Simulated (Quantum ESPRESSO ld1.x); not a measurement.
The numbers below are computed, except where a source is named.
The run below uses ld1.x (Quantum ESPRESSO 7.5).

```
 &input
    zed=87.0,
    iswitch=1,
    rel=0,
    dft='SLA-VWN',
    config='[Ar]',
    prefix='ld1',
    max_out_wfc=37,
    file_charge='ld1.rho',
 /
```

Command: `OMP_NUM_THREADS=1 ld1.x < ld1.in > ld1.out`

It prints (banner and zero overlaps left out):

```
     Program LD1 v.7.5 starts

     --------------------------- All-electron run ----------------------------

     atomic number is 87.00
     dft =SLA-VWN   lsd =0 sic =0 latt =0  beta=0.20 tr2=1.0E-14
     Exchange-correlation= SLA-VWN
                           (   1   2   0   0   0   0   0)
     mesh =2009 r(mesh) =  99.29467 a.u. xmin = -7.00 dx = 0.00800
     1 Ry =  13.60569312 eV

     n l     nl                  e(Ry)          e(Ha)          e(eV)
     1 0     1S 1( 2.00)     -6978.8372     -3489.4186    -94951.9169
     2 0     2S 1( 2.00)     -1522.2335      -761.1167    -20711.0413
     2 1     2P 1( 6.00)     -1487.9165      -743.9582    -20244.1350
     3 0     3S 1( 2.00)      -619.1310      -309.5655     -8423.7063
     3 1     3P 1( 6.00)      -605.5426      -302.7713     -8238.8267

     final scf error:  2.3E-16 reached in  19 iterations

     Etot =  -33967.974375 Ry,  -16983.987187 Ha, -462157.835352 eV

     Ekin =   33964.133698 Ry,   16982.066849 Ha,  462105.580281 eV
     Encl =  -70855.089503 Ry,  -35427.544752 Ha, -964032.603982 eV
     Eh   =    3286.813992 Ry,    1643.406996 Ha,   44719.382525 eV
     Exc  =    -363.832561 Ry,    -181.916281 Ha,   -4950.194175 eV
```

Run on one thread of a shared host, so times are rough (Intel(R) Xeon(R) Processor @ 2.60GHz): 0.48 s of CPU time, 1.2 s wall, 19 iterations on 2009 mesh points.
